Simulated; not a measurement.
Computed with an electronic-structure code on PBE0-D4/def2-TZVP structures; ΔE is electronic, products minus reactants. CCSD(T)/CBS adds triple-zeta CCSD(T) − MP2 to the extrapolated MP2 energy (def2 sets, frozen cores). This one scheme is used for every species. Functionals use def2-TZVPP. B3LYP here is the variant with VWN-RPA as its local correlation; programs differ in this. HSE06 is defined as in plane-wave codes. Each species was taken in one conformer, which may not be the lowest.

Consider the formal exchange of groups at a C–O bond: `[BH2][AlH][CH2]OC` + SiH₄ → `[BH2][AlH][CH2][SiH3]` + CH₃OH.

`[BH2][AlH][CH2]OC`:

Cartesian coordinates in Å:
```
B -0.930 -0.900 -1.379
Al 0.746 -1.454 -0.253
C 1.111 -0.035 1.116
O -0.041 0.766 1.387
C -0.627 1.299 0.266
H -2.055 -1.192 -1.070
H -0.827 -0.263 -2.393
H 1.748 -2.688 -0.345
H 1.939 0.615 0.782
H 1.422 -0.446 2.080
H -1.434 1.966 0.572
H -1.129 0.504 -0.371
H 0.077 1.827 -0.390
```

SiH₄:

Cartesian coordinates in Å:
```
Si 0.000 0.000 0.000
H -0.555 -0.968 0.980
H 0.632 1.131 0.725
H -1.094 0.514 -0.861
H 1.017 -0.677 -0.843
```

`[BH2][AlH][CH2][SiH3]`:

```xyz
12

B    -1.475   -0.656   -2.122
Al    0.404   -0.556   -1.147
C     0.788    0.805    0.208
Si    0.293    0.286    1.930
H    -2.399   -1.288   -1.689
H    -1.710   -0.090   -3.155
H     1.550   -1.616   -1.478
H     0.260    1.737   -0.023
H     1.863    1.015    0.212
H     0.950   -1.000    2.298
H    -1.180    0.070    1.999
H     0.656    1.294    2.966
```

CH₃OH:

Z-matrix (Å, degrees):
```
C
O 1 1.409
H 1 1.097 2 112.4
H 1 1.090 2 107.0 3 -118.5
H 1 1.097 2 112.4 3 123.0
H 2 0.959 1 108.5 3 -61.6
```

```tsv
level	ΔE (kcal/mol)	difference from CCSD(T)/CBS
LDA (SPW92)	-14.8	13.3
PBE-D4	-20.3	7.8
revPBE-D4	-20.3	7.8
BLYP-D4	-20.7	7.4
r2SCAN-D4	-23.1	5.0
B97M-V	-24.5	3.6
PBE0-D4	-24.5	3.6
B3LYP-D4	-24.1	4.0
r2SCAN0-D4	-26.1	2.0
HSE06-D4	-24.5	3.6
BHLYP-D4	-27.7	0.4
CAM-B3LYP-D4	-24.9	3.2
ωB97X-V	-26.0	2.1
ωB97M-V	-26.2	1.9
B2PLYP	-26.5	1.6
PBE-QIDH	-27.8	0.3
PBE	-21.0	7.1
revPBE	-23.4	4.7
BLYP	-22.4	5.7
r2SCAN	-23.3	4.8
PBE0	-25.1	3.0
B3LYP	-25.1	3.0
r2SCANh	-24.6	3.5
r2SCAN0	-26.2	1.9
HSE06	-25.0	3.1
BHLYP	-28.1	0.0
LC-ωPBE	-27.7	0.4
RPA@PBE/def2-TZVPP	-26.4	1.7
HF/def2-SVP	-30.6	-2.5
MP2/def2-SVP	-25.4	2.7
CCSD/def2-SVP	-24.3	3.8
CCSD(T)/def2-SVP	-22.8	5.3
MP2/def2-TZVPP	-29.0	-0.9
SCS-MP2/def2-TZVPP	-29.0	-0.9
CCSD/def2-TZVPP	-28.6	-0.5
CCSD(T)/def2-TZVPP	-27.0	1.1
MP2/def2-QZVPP	-29.7	-1.6
SCS-MP2/def2-QZVPP	-29.7	-1.6
HF/CBS(def2)	-33.4	-5.3
MP2/CBS(def2)	-30.2	-2.1
CCSD(T)/CBS	-28.1	0
```

What do rigid-rotor, harmonic-oscillator terms from PBE0-D4/def2-TZVP frequencies (298.15 K, 1 bar) make of the CCSD(T)/CBS value? (An estimate is asked.)

The calculation gave: ΔZPE = +1.4 kcal/mol, ΔH = -26.1 kcal/mol, ΔS = 61 J/(mol·K), ΔG = -30.5 kcal/mol. Modes under 50 cm⁻¹ make the entropy rough.

Largest T1 diagnostic among the species: 0.014.

At CCSD(T), def2-SVP lies +5.3 kcal/mol from the extrapolated value and def2-TZVPP +1.1 kcal/mol. From r2SCAN to r2SCAN0 (25 % exact exchange), in def2-TZVPP and without D4, ΔE moves by −2.9 kcal/mol.

CCSD(T)/CBS has its own doubt, a few kJ/mol and more with outer-core shells, so smaller differences from it don't rank the levels.

Wall-clock times of runs on species here (5 to 13 atoms): revPBE-D4/def2-TZVPP single point (4 runs), 0.9 to 3.2 s each; PBE-D4/def2-TZVPP single point (4 runs), 0.6 to 3.9 s each; B3LYP-D4/def2-TZVPP single point (4 runs), 0.65 to 7.5 s each; wB97X-V/def2-TZVPP single point (4 runs), 1.9 to 12 s each; PBE0-D4/def2-TZVP relaxation (4 runs), 2 to 26 s each; PBE0-D4/def2-TZVP vibrational analysis (4 runs), 9 s to 3.5 min each. They ran on 2 to 4 threads of AMD EPYC 9R45 or Arm Neoverse V2 (where recorded). Some hosts were shared with other jobs. The program was a development build.
